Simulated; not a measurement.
Values are calculated unless marked as measured or tabulated.
Kinetic energies: the exact non-interacting value of the Kohn-Sham orbitals and orbital-free approximations, in hartree. Species: He [He]; Fe3+ [Ar] 3d5; Lr3+ [Rn] 5f14. Code: a radial shooting solver on a logarithmic mesh with Libxc functionals. Model: non-relativistic Kohn-Sham, LDA (Slater exchange, Perdew-Wang correlation), spin-polarised, spherical densities, point nucleus. Every spin shell is full or empty, so the densities are truly spherical. Functionals are evaluated on that one density, not self-consistently.

functional           He     Fe3+     Lr3+
exact           2.76739  1257.70  33541.9
Thomas-Fermi     2.4555   1175.3    32119
von Weizsacker   2.7674   655.03    10896
TF + vW          5.2229   1830.3    43015
TF + vW/9        2.7630   1248.1    33329
TF + vW/5        3.0089   1306.3    34298
LC94             2.7543   1257.5    33555
APBEK            2.7526   1258.7    33560
revAPBEK         2.7770   1262.1    33600
Perdew 92        2.7636   1248.2    33332
Thakkar          2.7631   1252.6    33260
Pearson          2.6311   1241.1    33287
LKT              4.3949   1573.2    38395
PG1              4.1822   1509.2    37316
DePristo-Kress   2.7570   1256.6    33476
Ernzerhof        2.8527   1253.7    33391

Timing: 3 timed runs behind this took 0.13 to 0.55 s of wall time each, on one thread (processor not recorded).
